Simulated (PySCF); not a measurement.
disulfane (H₂S₂), SMILES SS. Heavy atoms are numbered as in [SH:1][SH:2]. Hydrogens are named by the atom that carries them.

Geometry: B3LYP-D3(BJ)/def2-TZVP.

Computed with PBE/def2-TZVPD (PySCF).

Mulliken values depend strongly on the basis, most of all with diffuse functions as here. Atomic charges (e), one atom of each kind:

```
atom     meta-Löwdin    IAO  Mulliken
-------  -----------  -----  --------
S1 (SH)            …  -0.10     -0.20
H on S1            …   0.10      0.20
```

Task: Some entries are withheld; supply them. (An estimate is asked for; the answer gives what the named calculation found.)

Result: 
- S1 (SH), meta-Löwdin: -0.10
- H on S1, meta-Löwdin: 0.10
